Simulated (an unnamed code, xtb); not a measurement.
Species: N₂H (charge 0, doublet). It need not be the lowest isomer of its formula. SMILES: [N][NH]

Atoms: N1, N2, H3. Bonds: N1-N2, N1-H3.

Optimised bond lengths (Å) and angles (degrees) at several levels: GFN-FF with xtb; GFN1-xTB with xtb; HF/def2-TZVP with the unnamed code; SVWN5/def2-TZVP with the unnamed code; B3LYP-D3(BJ)/def2-TZVP with the unnamed code.

| coordinate | GFN-FF | GFN1-xTB | HF/def2-TZVP | SVWN5/def2-TZVP | B3LYP-D3(BJ)/def2-TZVP |
|---|---|---|---|---|---|
| N1-N2 | 1.137 | 1.178 | 1.165 | 1.163 | 1.167 |
| N1-H3 | 1.011 | 1.032 | 1.029 | 1.080 | 1.060 |
| N2-N1-H3 | 180.0 | 118.4 | 113.7 | 119.4 | 117.9 |
